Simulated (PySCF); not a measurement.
Compound: C4HN2O (doublet state).
SMILES: `N#CC1=C[C]=NO1`

Structure optimised with GFN2-xTB, isolated species. This method treats the open shell by occupation alone, without spin polarisation.

Take the most abundant isotopes and a rigid rotor. 

(1) What are A, B and C (MHz)?

(2) What kind of rotor is it?

(3) Is it planar, by Δ = Ic − Ia − Ib?

(4) Where do the levels up to J = 4 lie, in K?

(5) Estimate the classical rotational partition function at 100 K, 298.15 K and 500 K.

## Answers

(1) Ia = 50.42, Ib = 237.33, Ic = 287.74 u·Å²; 505379 MHz·u·Å²/I gives A = 10024, B = 2129, C = 1756 MHz.

(2) A near-prolate asymmetric top. Ray's parameter κ = (2B − A − C)/(A − C) = -0.910; −1 is the prolate and +1 the oblate limit.

(3) Planar: Δ = Ic − Ia − Ib = 0.00 u·Å². For a rigid frame Δ = −2 Σ m c², so it vanishes when all atoms lie in the ab plane; here none is more than 0.01 Å from it.

(4) Above 0(0,0), as E/k:
J = 1: 1(0,1) 0.186, 1(1,1) 0.565, 1(1,0) 0.583
J = 2: 2(0,2) 0.559, 2(1,2) 0.920, 2(1,1) 0.974, 2(2,1) 2.111, 2(2,0) 2.111
J = 3: 3(0,3) 1.116, 3(1,3) 1.453, 3(1,2) 1.560, 3(2,2) 2.670, 3(2,1) 2.673, 3(3,1) 4.610, 3(3,0) 4.610
J = 4: 4(0,4) 1.856, 4(1,4) 2.162, 4(1,3) 2.341, 4(2,3) 3.416, 4(2,2) 3.425, 4(3,2) 5.357, 4(3,1) 5.357, 4(4,1) 8.071, 4(4,0) 8.071
Those of J = 1 are B + C, A + C and A + B.

(5) Point group Cs, symmetry number σ = 1; q = (√π/σ)·√((kT/h)³/(ABC)), k/h = 20836.6 MHz/K: 27500 at 100 K, 142000 at 298.15 K, 308000 at 500 K.

For this open shell read J as N, the rotation without spin; fine and hyperfine splittings come on top. No GFN2-xTB frequencies stand behind this structure, so it isn't proved a minimum. Constants of a rigid frame at the computed geometry: no zero-point averaging, no centrifugal distortion.

Cost: the calculation behind this (8 atoms in its input) took 37 s on one thread (processor not recorded).
